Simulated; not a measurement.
Problem. Valence configurations of U+ (all share [Rn]). Calculated with a radial shooting solver on a logarithmic mesh with Libxc functionals: scalar-relativistic Kohn-Sham, BLYP, spin-polarised, spherical densities, point nucleus; open shells are filled with parallel spins first (spin-orbit coupling, left out, can overturn this in heavy ions). Order these by energy: 5f3 7s1 7p1; 5f3 7s2; 5f4 7p1; 5f2 6d1 7s2; 5f2.5 7s2 7p0.5; 5f3 6d1 7s1; 5f1 6d2 7s2; 5f2 7s2 7p1; 5f3.5 7s1.5; 5f4 7s1.

Solution. From the lowest, in eV above it: 5f3.5 7s1.5 0.000; 5f4 7s1 0.284; 5f3 7s2 0.357; 5f3 6d1 7s1 1.018; 5f2.5 7s2 7p0.5 3.608; 5f2 6d1 7s2 3.677; 5f3 7s1 7p1 4.050; 5f4 7p1 4.141; 5f2 7s2 7p1 8.018; 5f1 6d2 7s2 9.138. NIST lists [Rn] 5f3 7s2 as the ground configuration; this level of theory puts 5f3.5 7s1.5 lower, by 0.357 eV. The energies are those of spherical high-spin densities, not of single terms.

Timing: 10 timed runs behind this took 0.4 to 0.43 s of wall time each (median 0.41 s), on one thread (processor not recorded).
